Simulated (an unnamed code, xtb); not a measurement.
# Isomers of C5H5NOSe in order of energy

7 gas-phase structures of C5H5NOSe, from a drawn sample of its isomers (lower ones may exist). Each was relaxed with GFN2-xTB; where two conformers were screened, the lower at r2SCAN-D4/def2-SVP is listed:

A. `C=COc1cc[se]n1`, a singlet
B. `Cc1[se]cnc1C=O`, a singlet
C. `CC(=O)c1c[se]cn1`, a singlet
D. `CC(=O)c1cn[se]c1`, a singlet
E. `Oc1cc[n+]([Se-])cc1`, a singlet
F. `CC(=O)c1cc[se]n1`, a singlet
G. `Cc1c[se]nc1C=O`, a singlet

Task: Which do you expect lowest at r2SCAN-D4/def2-SVP, and how would the others follow?

Result: Calculated order at r2SCAN-D4/def2-SVP: C (0.0), B (13.8), F (21.6), E (26.9), D (30.9), G (42.3), A (124.2) kJ/mol. Less than 1 kcal/mol parts E and D, so the order within that pair means little.

Energies above the lowest of each column, in kJ/mol; the last columns are at PBE-D3(BJ)/def2-SVP geometries and were run for some of them only (a dash: not run or not comparable):

| structure | GFN2-xTB | HF/STO-3G | r2SCAN-D4/def2-SVP | PBE-D3(BJ)/def2-SVP | CCSD(T)/def2-SVP + ΔMP2/def2-TZVPP |
| --- | --- | --- | --- | --- | --- |
| C | 69.9 | 0.0 | 0.0 | 0.0 | 0.0 |
| B | 86.5 | 14.0 | 13.8 | 11.6 | 17.0 |
| F | 73.6 | 16.5 | 21.6 | 19.1 | 9.2 |
| E | 0.0 | 60.1 | 26.9 | 27.3 | 42.5 |
| D | 74.6 | 19.4 | 30.9 | 27.1 | 16.0 |
| G | 87.9 | 32.5 | 42.3 | 37.0 | – |
| A | 106.0 | 102.4 | 124.2 | – | – |

CCSD(T)/def2-SVP + ΔMP2/def2-TZVPP puts C lowest of those it was run on; GFN2-xTB picks E. CCSD(T)/def2-SVP + ΔMP2/def2-TZVPP orders those it was run on as C (0.0), F (9.2), D (16.0), B (17.0), E (42.5) kJ/mol. Less than 1 kcal/mol parts D and B, so the order within that pair means little. Flexible structures stand in one conformer each, not always the lowest. Frequencies (GFN2-xTB) were run for B, C, D, E, F alone. The ΔMP2 step shifts differences by up to 15.4 kJ/mol, which makes them less sure. ΔMP2 is the change of the MP2 energy from the smaller to the larger basis.

Over these structures GFN2-xTB departs from r2SCAN-D4/def2-SVP by 32.4 kJ/mol on average once a common shift is removed. The r2SCAN-D4/def2-SVP energy: about 2.5 s on a shared host (unnamed code).

Hardware used for the timed runs behind this: 4 threads of Arm Neoverse V1. The machines were shared with other jobs. The unnamed code was a development build.
